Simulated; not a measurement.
Calculation: the program with PBE0-D3(BJ)/def2-TZVP // r2SCAN-D4/def2-SVP. Isolated molecules, 0 K electronic values unless said otherwise.  In the def2 sets, heavy atoms carry core potentials.

Reference species: W2(HCO2)4 (neutral, multiplicity 1).

| Quantity | Result |
|---|---|
| HOMO | -4.93 eV |
| LUMO | -0.88 eV |
| HOMO–LUMO gap | 4.05 eV |

After one change: the HOMO decreases by 0.26 eV; the LUMO falls by 0.39 eV; the HOMO–LUMO gap drops by 0.13 eV.

Question: What was changed between the two runs? The new species is one of these.
A) Rh2(HCO2)4
B) Zn2(HCO2)4
C) MoW(HCO2)4

Answer: C, MoW(HCO2)4
